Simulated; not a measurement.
Calculated with an electronic-structure code (gas phase, PBE0-D4/def2-TZVP geometries, no zero-point term in ΔE). CBS: MP2 limit from def2 TZ/QZ plus the TZ coupled-cluster correction, frozen cores. This one scheme is used for every species. Functionals use def2-TZVPP. B3LYP here is the variant with VWN-RPA as its local correlation; programs differ in this. HSE06 is defined as in plane-wave codes. For Ga, Se outer-core shells are correlated without core-valence functions, which leaves a few kJ/mol of doubt a bond. Scalar relativity is left out up to krypton. Each species was taken in one conformer, which may not be the lowest. Close contacts that the SMILES don't draw, and that count in the energies: Ga···O 2.18 Å in `O=C(O)[Se][GaH2]`; Ga···O 2.10 Å in `[CH3][Al]([OH])[Se][GaH2]`.

`O=C(O)[Se][GaH2]` + `[CH3][AlH][OH]` → `[CH3][Al]([OH])[Se][GaH2]` + `O=CO`  (formal exchange of groups at the Se–C bond)

`O=C(O)[Se][GaH2]`:

Cartesian coordinates in Å:
```
O 1.563 -1.725 -0.988
C 0.658 -1.059 -0.610
O 0.884 0.134 0.085
Se -1.218 -1.281 -0.757
Ga -1.153 0.821 0.467
H 1.834 0.295 0.189
H -1.294 0.704 2.016
H -1.274 2.111 -0.401
```

`[CH3][AlH][OH]`:

Z-matrix (Å, degrees):
```
C
Al 1 1.941
H 1 1.092 2 111.9
H 1 1.095 2 111.0 3 120.7
H 1 1.095 2 111.2 3 -121.1
O 2 1.701 1 117.6 3 -3.3
H 2 1.589 1 124.2 3 176.8
H 6 0.956 2 122.5 1 -179.8
```

`[CH3][Al]([OH])[Se][GaH2]`:

```xyz
11

C     1.447    1.529    1.043
Al    0.110    0.212    0.574
O    -0.090   -0.291   -1.102
Se   -1.473   -1.056    1.556
Ga   -1.650   -1.672   -0.813
H     1.287    2.465    0.500
H     2.452    1.175    0.794
H     1.425    1.752    2.112
H     0.345   -0.048   -1.919
H    -2.860   -1.020   -1.567
H    -0.993   -3.047   -1.180
```

`O=CO`:

Z-matrix (Å, degrees):
```
C
O 1 1.194
O 1 1.335 2 125.1
H 1 1.099 2 125.1 3 -180.0
H 3 0.969 1 107.3 2 0.0
```

```
             level  ΔE (kJ/mol)  difference from CCSD(T)/CBS
       LDA (SPW92)       -175.6                         14.5
            PBE-D4       -173.7                         16.4
         revPBE-D4       -167.1                         23.0
           BLYP-D4       -162.4                         27.7
         r2SCAN-D4       -183.6                          6.5
            B97M-V       -172.4                         17.7
           PBE0-D4       -189.1                          1.0
          B3LYP-D4       -177.2                         12.9
        r2SCANh-D4       -188.4                          1.7
        r2SCAN0-D4       -194.9                         -4.8
          HSE06-D4       -189.1                          1.0
          BHLYP-D4       -195.2                         -5.1
      CAM-B3LYP-D4       -181.1                          9.0
           ωB97X-V       -184.3                          5.8
           ωB97M-V       -185.9                          4.2
          PBE-QIDH       -196.6                         -6.5
              BLYP       -161.9                         28.2
            r2SCAN       -183.2                          6.9
              PBE0       -187.8                          2.3
             B3LYP       -175.6                         14.5
           r2SCANh       -187.8                          2.3
           r2SCAN0       -194.3                         -4.2
             HSE06       -187.7                          2.4
             BHLYP       -190.9                         -0.8
         CAM-B3LYP       -179.5                         10.6
           LC-ωPBE       -189.6                          0.5
RPA@PBE/def2-TZVPP       -180.5                          9.6
       HF/def2-SVP       -214.1                        -24.0
      MP2/def2-SVP       -200.9                        -10.8
     CCSD/def2-SVP       -201.7                        -11.6
  CCSD(T)/def2-SVP       -198.2                         -8.1
    MP2/def2-TZVPP       -190.7                         -0.6
SCS-MP2/def2-TZVPP       -187.4                          2.7
   CCSD/def2-TZVPP       -192.4                         -2.3
CCSD(T)/def2-TZVPP       -189.2                          0.9
     HF/def2-QZVPP       -202.1                        -12.0
    MP2/def2-QZVPP       -190.5                         -0.4
SCS-MP2/def2-QZVPP       -187.5                          2.6
      HF/CBS(def2)       -201.8                        -11.7
     MP2/CBS(def2)       -191.6                         -1.5
       CCSD(T)/CBS       -190.1                            0
```

Largest T1 diagnostic among the species: 0.016.

From r2SCAN to r2SCAN0 (25 % exact exchange), in def2-TZVPP and without D4, ΔE moves by −11.1 kJ/mol. At CCSD(T), def2-SVP lies −8.1 kJ/mol from the extrapolated value and def2-TZVPP +0.9 kJ/mol. Leaving LDA and LC-ωPBE aside and taking each functional with its dispersion term where it has one, the values spread over 34.2 kJ/mol, from PBE-QIDH to BLYP-D4.

CCSD(T)/CBS has its own doubt, a few kJ/mol and more with outer-core shells, so smaller differences from it don't rank the levels.

Wall times of runs on species here (5 to 11 atoms): revPBE-D4/def2-TZVPP single point (4 runs), 1.1 to 7.5 s each on 2 to 4 threads, plus one NVIDIA H100 GPU for one of the runs; CCSD(T)/def2-SVP single point (4 runs), 1.2 to 15 s each on 2 to 4 threads, plus one NVIDIA H100 GPU for one of the runs; B3LYP-D4/def2-TZVPP single point (4 runs), 2 to 7 s each on 2 to 4 threads, plus one NVIDIA H100 GPU for one of the runs; r2SCAN-D4/def2-TZVPP single point (4 runs), 2.3 to 8 s each on 2 to 4 threads, plus one NVIDIA H100 GPU for one of the runs; MP2/def2-QZVPP single point (3 runs), 9 to 29 s each on 2 to 4 threads, plus one NVIDIA H100 GPU for one of the runs; CCSD(T)/def2-QZVPP single point, 8 min on 2 threads. They ran on various AMD EPYC and Arm Neoverse processors (where recorded). Some hosts and some GPUs were shared with other jobs. The program was a development build.
